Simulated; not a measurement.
CH₄N, doublet, at a GFN2-xTB geometry; CCSD/STO-3G run with an electronic-structure code.

A correct input:

Here is a job for the program.
Input:
```yaml
crystal:
  periodic: [false, false, false]
  atoms:
    - {symbol: C, position_ang: [0.11969841, 0.72071728, -0.00763830]}
    - {symbol: N, position_ang: [-0.08484190, -0.65766184, 0.00683957]}
    - {symbol: H, position_ang: [-0.51938453, -1.00090422, 0.85240262]}
    - {symbol: H, position_ang: [-0.52837018, -1.01721263, -0.82720202]}
    - {symbol: H, position_ang: [0.46666690, 1.15768540, 0.90941225]}
    - {symbol: H, position_ang: [0.45679066, 1.13976065, -0.93666007]}
basis:
  gaussian:
    orbitals: STO-3G
magnetization: {spin_polarized: true, initial_magnetization: 1}
correlation: {method: ccsd}
```

It converges to -93.50725 Eh.

Edit:
```diff
 crystal:
-  periodic: [false, false, false]
+  periodic: [true, true, true]
   atoms:
```

Q: Predict the outcome of the edited job.

A: periodic was left true beside a Gaussian basis. The program stops before any SCF cycle: `Error: YAML parse error: error: line 2 column 3: crystal: missing field 'lattice' (a structure is typed as 'lattice' and 'atoms', a molecule's as 'atoms' in Å alone, or read from a run's directory, 'checkpoint')`.

Edit:
Input:
```diff
-    - {symbol: H, position_ang: [0.45679066, 1.13976065, -0.93666007]}
+    - {symbol: H, position_ang: [0.22082609, 0.84643029, -0.28634483]}
 basis:
```

Q: What happens when this is run?

A: Two atoms were placed far too close. The run ends without an error, but with the wrong result: -90.36543 Eh against -93.50725 Eh for the correct input (3.14 Eh).

Edit:
Input:
```diff
   atoms:
-    - {symbol: C, position_ang: [0.11969841, 0.72071728, -0.00763830]}
-    - {symbol: N, position_ang: [-0.08484190, -0.65766184, 0.00683957]}
-    - {symbol: H, position_ang: [-0.51938453, -1.00090422, 0.85240262]}
-    - {symbol: H, position_ang: [-0.52837018, -1.01721263, -0.82720202]}
-    - {symbol: H, position_ang: [0.46666690, 1.15768540, 0.90941225]}
-    - {symbol: H, position_ang: [0.45679066, 1.13976065, -0.93666007]}
+    - {symbol: C, position_ang: [0.22619721, 1.36195827, -0.01443430]}
+    - {symbol: N, position_ang: [-0.16032795, -1.24280076, 0.01292491]}
+    - {symbol: H, position_ang: [-0.98149452, -1.89143485, 1.61080750]}
+    - {symbol: H, position_ang: [-0.99847493, -1.92225328, -1.56318527]}
+    - {symbol: H, position_ang: [0.88187263, 2.18770834, 1.71854009]}
+    - {symbol: H, position_ang: [0.86320924, 2.15383548, -1.77003100]}
 basis:
```

Q: What happens when this is run?

A: Coordinates in bohr were typed under position_ang. The run ends without an error, but with the wrong result: -92.88293 Eh against -93.50725 Eh for the correct input (391.8 kcal/mol). Signs: <S^2> 4.19 in place of 0.76.

Edit:
```diff
 magnetization: {spin_polarized: true, initial_magnetization: 1}
-correlation: {method: ccsd}
+correlation: {method: "RI-MP2"}
```

Q: What does the program do after this edit?

A: The method is typed in another program's spelling. The program stops before any SCF cycle: `Error: YAML parse error: error: line 14 column 23: unknown variant 'RI-MP2', expected one of mp2, rpa, ccsd, ccsd_t, bccd, bccd_t, ccsdt, ccsdt_q, ccsdt_q_b, ccsdtq, fci, sc_nevpt2, fic_nevpt4_sd, fic_mrcisd_q, fic_mrcisd_q_relaxed`.
